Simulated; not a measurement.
The einsteinium ion Es24+, configuration [Xe] 4f14 5d7. Calculated with a radial shooting solver on a logarithmic mesh with Libxc functionals: scalar-relativistic Kohn-Sham, r2SCAN, spin-polarised, spherical densities, finite nucleus; open shells are filled with parallel spins first (spin-orbit coupling, left out, can overturn this in heavy ions); meta-GGA in the generalised Kohn-Sham scheme; Fermi nuclear charge, rms radius 5.85 fm (estimated from 0.836 A^(1/3) + 0.57 fm).

X-ray form factor f0, the Fourier transform of the density (f0(0) = 75):

sin(theta)/lambda (1/angstrom),f0 (electrons)
0.05,74.801
0.1,74.211
0.15,73.248
0.2,71.940
0.25,70.328
0.3,68.455
0.4,64.133
0.5,59.384
0.6,54.580
0.8,45.816
1,38.836
1.25,32.290
1.5,27.232
2,19.815

Time and hardware: the calculation behind this took 0.35 s of wall time on one thread (processor not recorded).
